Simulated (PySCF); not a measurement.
Ga(H)(F)2(OH2) (F2GaH3O), SMILES O.[F][GaH][F] (of its parts, which are bonded in the computed structure), neutral, multiplicity 1. Atoms are numbered in the order given.

```xyz
7

Ga    -0.3271    -0.3448     0.0000
H     -1.7854    -0.8555     0.0000
F      0.6881    -0.3482     1.4594
F      0.6881    -0.3482    -1.4594
O     -0.1618     1.7570     0.0000
H      0.4166     1.8777     0.7753
H      0.4166     1.8777    -0.7753
```
Charge 0, spin multiplicity 1.

Geometry optimised at B3LYP-D3(BJ)/def2-SVP.

Level of theory: PySCF with ωB97X/def2-TZVP.

The molecule is in vacuum.

```yaml
total_energy: -2201.79229 hartree
point_group: Cs
highest_occupied_level: -12.11 eV
lowest_empty_level: 1.86 eV
orbital_gap: 13.97 eV
dipole_moment: 2.94 D
quadrupole, principal values (traceless, Buckingham form, about the centre of nuclear charge): -7.28, -5.05, 12.33 D·Å
mean_static_polarisability: 31.2 bohr³ (4.62 Å³)
polarisability_principal_values: 28.5, 31.1, 34.0 bohr³
```
